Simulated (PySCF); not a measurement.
CH3Te, charge +1, singlet, at a GFN2-xTB geometry (a state made from the parent by changing its charge) (all electrons, no relativity); MN15/STO-3G run with PySCF.

Here is a job for PySCF.
```python
from pyscf import gto, scf, dft

mol = gto.M(
    atom='''
C    -1.78585187   -0.11350895    0.03121048
Te    0.32967253    0.01682145   -0.00433466
H    -2.16148071   -0.84754375   -0.69940252
H    -2.16932593   -0.24143550    1.05604311
H    -2.09705358    0.89531761   -0.31850103
''',
    basis='sto-3g',
    charge=1,
    verbose=4,
)

mf = dft.RKS(mol)
mf.xc = 'mn15'
mf.kernel()
mf.analyze()
```

What the program printed (banner, timings and long lists left out):

```
PySCF version 2.14.0

[INPUT] verbose = 4
[INPUT] num. atoms = 5
[INPUT] num. electrons = 60
[INPUT] charge = 1
[INPUT] spin (= nelec alpha-beta = 2S) = 0
[INPUT] symmetry False subgroup None
[INPUT] Mole.unit = angstrom
[INPUT] Symbol           X                Y                Z      unit          X                Y                Z       unit  Magmom
[...]
nuclear repulsion = 118.147639956623
number of shells = 17
number of NR pGTOs = 105
number of NR cGTOs = 35
basis = sto-3g
ecp = {}

******** <class 'pyscf.dft.rks.RKS'> ********
method = RKS
initial guess = minao
damping factor = 0
level_shift factor = 0
DIIS = <class 'pyscf.scf.diis.CDIIS'>
diis_start_cycle = 1
diis_space = 8
diis_damp = 0
SCF conv_tol = 1e-09
SCF conv_tol_grad = None
SCF max_cycles = 50
direct_scf = True
direct_scf_tol = 1e-13
XC library pyscf.dft.libxc version 7.1.2
    S. Lehtola, C. Steigemann, M. J. T. Oliveira, and M. A. L. Marques,  SoftwareX 7, 1–5 (2018)
XC functionals = mn15
    H. S. Yu, X. He, S. L. Li, and D. G. Truhlar,  Chem. Sci. 7, 5032–5051 (2016)
    H. S. Yu, X. He, S. L. Li, and D. G. Truhlar,  Chem. Sci. 7, 5032–5051 (2016)
radial grids:
    Treutler-Ahlrichs [JCP 102, 346 (1995); DOI:10.1063/1.469408] (M4) radial grids

becke partition: Becke, JCP 88, 2547 (1988); DOI:10.1063/1.454033
pruning grids: <function nwchem_prune>
grids dens level: 3
symmetrized grids: False
atomic radii adjust function: <function treutler_atomic_radii_adjust>
small_rho_cutoff = 0
Set gradient conv threshold to 3.16228e-05
Initial guess from minao.
tot grids = 65504
init E= -6564.87430391784
[...]
cycle= 1 E= -6584.1295177451  delta_E= -19.3  |g|= 0.495  |ddm|= 2.84
[...]
cycle= 2 E= -6584.17243112104  delta_E= -0.0429  |g|= 0.477  |ddm|= 1.69
[...]
cycle= 3 E= -6584.26673568356  delta_E= -0.0943  |g|= 0.0585  |ddm|= 0.879
[...]
cycle= 4 E= -6584.26837382635  delta_E= -0.00164  |g|= 0.00696  |ddm|= 0.116
[...]
cycle= 5 E= -6584.26844596163  delta_E= -7.21e-05  |g|= 0.00176  |ddm|= 0.0309
[...]
cycle= 6 E= -6584.26845002719  delta_E= -4.07e-06  |g|= 0.000438  |ddm|= 0.00799
[...]
cycle= 7 E= -6584.2684502957  delta_E= -2.69e-07  |g|= 4.1e-05  |ddm|= 0.00208
[...]
cycle= 8 E= -6584.26845029955  delta_E= -3.85e-09  |g|= 1.2e-05  |ddm|= 0.000292
[...]
cycle= 9 E= -6584.26845030005  delta_E= -4.99e-10  |g|= 3.75e-06  |ddm|= 0.000128
[...]
Extra cycle  E= -6584.26845030016  delta_E= -1.06e-10  |g|= 3.01e-06  |ddm|= 6.51e-05
converged SCF energy = -6584.26845030016
**** SCF Summaries ****
Total Energy =                       -6584.268450300156474
Nuclear Repulsion Energy =             118.147639956622996
One-electron Energy =                -9297.814148813773500
Two-electron Energy =                 2595.398058556994329
Two-electron Coulomb Energy =         2768.857698018169231
DFT Exchange-Correlation Energy =     -173.459639461175101
HOMO-LUMO gap [eV] =                     2.074723186527562
**** MO energy ****
[...]
 ** Mulliken pop on meta-lowdin orthogonal AOs  **
 ** Mulliken pop  **
[...]
 ** Mulliken atomic charges  **
charge of    0C =     -0.19977
charge of    1Te =      0.85682
charge of    2H =      0.11089
charge of    3H =      0.11087
charge of    4H =      0.12119

WARN: System has nonzero charge 1; the dipole moment is origin-dependent.
Location of origin: [0. 0. 0.]

Dipole moment(X, Y, Z, Debye): -1.93800,  0.01969, -0.01553
```
